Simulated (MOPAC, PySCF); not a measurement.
[Ti(CH3)3(H)], neutral singlet in the gas phase. 

Z-matrix (Å, degrees):
```
Ti
H 1 1.7317
C 1 2.0510 2 107.49
H 3 1.1103 1 113.33 2 119.05
H 3 1.1106 4 110.07 1 -127.00
H 3 1.1166 4 109.19 5 -119.76
C 1 2.0523 2 108.11 6 119.60
H 7 1.1106 1 112.25 2 109.55
H 7 1.1107 8 109.93 1 -126.01
H 7 1.1159 8 109.16 9 -119.75
C 1 2.0544 2 107.90 6 -120.11
H 11 1.1108 1 112.59 2 139.01
H 11 1.1108 12 109.82 1 -124.80
H 11 1.1151 12 109.21 13 -119.70
```
Charge 0, multiplicity 1.

All levels are single points at this geometry (PBE-D3(BJ)/def2-SVP); Pople sets use spherical d functions. Orbital energies aren't observables, and empty levels follow the basis.

M06-2X/6-31G* (LANL2DZ on Ti) in PySCF gives HOMO (eV) = -8.99.

**Question.** Estimate the HOMO (eV) from each of these levels: B3LYP-D3(BJ)/def2-TZVP in PySCF; PBE-D3(BJ)/def2-TZVP in PySCF; TPSSh-D3(BJ)/def2-TZVP in PySCF; B3LYP/3-21G in PySCF; B3LYP/6-311+G** (LANL2DZ on Ti) in PySCF; B3LYP/6-31G* (LANL2DZ on Ti) in PySCF; B3LYP/LANL2DZ in PySCF; BP86/6-31G* (LANL2DZ on Ti) in PySCF; HF/6-31G* (LANL2DZ on Ti) in PySCF; HF/STO-3G in PySCF; PM6 in MOPAC; PM7 in MOPAC.

**Answer.** 
| level | HOMO (eV) |
|---|---|
| B3LYP-D3(BJ)/def2-TZVP in PySCF | -7.48 |
| PBE-D3(BJ)/def2-TZVP in PySCF | -6.34 |
| TPSSh-D3(BJ)/def2-TZVP in PySCF | -6.98 |
| B3LYP/3-21G in PySCF | -7.35 |
| B3LYP/6-311+G** (LANL2DZ on Ti) in PySCF | -7.61 |
| B3LYP/6-31G* (LANL2DZ on Ti) in PySCF | -7.45 |
| B3LYP/LANL2DZ in PySCF | -7.50 |
| BP86/6-31G* (LANL2DZ on Ti) in PySCF | -6.39 |
| HF/6-31G* (LANL2DZ on Ti) in PySCF | -11.11 |
| HF/STO-3G in PySCF | -9.47 |
| PM6 in MOPAC | -8.46 |
| PM7 in MOPAC | -9.68 |
